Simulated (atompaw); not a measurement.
## Scattering properties, PAW (atompaw) potential for copper

```
Element                 : Cu (Z = 29)
Generator               : atompaw 4.2.0.5
Type                    : PAW
Functional              : PBE
Relativity              : scalar-relativistic
Frozen core             : [Ne] 3s2
Valence charge          : 17
Reference configuration : 3p6 3d9 4s2 4p0
Partial waves           : 4s (bound): rc 2.35 bohr; 4s channel at 0.45 Ry: rc 2.35 bohr; 3p (bound): rc 1.20 bohr; 4p (bound, empty): rc 2.35 bohr; 3d (bound): rc 1.55 bohr; 3d channel at 0.35 Ry: rc 1.55 bohr
Local potential         : bessel scheme, radius 1.44 bohr
Core correction         : smooth core density matched at 2.00 bohr
Augmentation charge     : sinc compensation charge, radius 2.35 bohr; PAW radius 2.35 bohr; waves and projectors: custom polynom gramschmidtortho
```

The phase is arctan(r·u′/u) with u = r·R(r), unwrapped; energies in Ry, scanned from -8 to 5 Ry. A pole is an energy at which the radial function vanishes at the test radius. The pseudo phase is shifted by a multiple of π to meet the all-electron one at the reference energy, and phase errors are pseudo minus all-electron; the curves can meet again beyond the range given. Levels narrower than the energy grid can be missing from the lists of poles.

```tsv
channel	radius (bohr)	reference energy (Ry)	poles, all-electron	poles, pseudo	unbroken range about the reference energy with phases within 0.05 rad	phase error 1 Ry above the reference energy (rad)
s	2.37	-0.43	1.70	1.66, 1.83	below 1.7	-0.000
p	2.37	-0.09	-5.66, 2.88	-5.66, 2.83	the whole range	-0.003
d	2.37	-0.70	-0.58, 4.94	-0.58	the whole range	+0.000
```

Phases in the p channel:

```tsv
E (Ry)	all-electron	pseudo
-8.00	1.416	1.415
-7.76	1.413	1.413
-7.52	1.410	1.410
-7.28	1.407	1.407
-7.04	1.404	1.403
-6.80	1.400	1.400
-6.56	1.396	1.396
-6.32	1.391	1.391
-6.08	1.384	1.384
-5.84	1.366	1.365
-5.60	-1.719	-1.719
-5.36	-1.751	-1.751
-5.12	-1.760	-1.760
-4.88	-1.767	-1.768
-4.64	-1.774	-1.774
-4.40	-1.781	-1.781
-4.16	-1.788	-1.788
-3.92	-1.796	-1.796
-3.68	-1.804	-1.804
-3.44	-1.813	-1.814
-3.20	-1.824	-1.824
-2.96	-1.835	-1.836
-2.72	-1.848	-1.849
-2.48	-1.864	-1.864
-2.24	-1.881	-1.882
-2.00	-1.902	-1.903
-1.76	-1.928	-1.928
-1.52	-1.959	-1.959
-1.28	-1.998	-1.998
-1.04	-2.049	-2.050
-0.80	-2.119	-2.119
-0.56	-2.218	-2.218
-0.32	-2.368	-2.368
-0.08	-2.606	-2.606
0.16	-2.980	-2.981
0.40	-3.459	-3.460
0.64	-3.873	-3.876
0.88	-4.147	-4.149
1.12	-4.318	-4.321
1.36	-4.430	-4.433
1.60	-4.508	-4.512
1.84	-4.566	-4.570
2.08	-4.611	-4.615
2.32	-4.648	-4.652
2.56	-4.678	-4.683
2.80	-4.705	-4.710
3.04	-4.729	-4.734
3.28	-4.750	-4.756
3.52	-4.771	-4.778
3.76	-4.791	-4.799
4.00	-4.811	-4.821
4.24	-4.832	-4.843
4.48	-4.854	-4.867
4.72	-4.878	-4.894
4.96	-4.905	-4.925
```

Timing: the atompaw run behind this took 7.4 s (wall time) on one thread (processor not recorded).
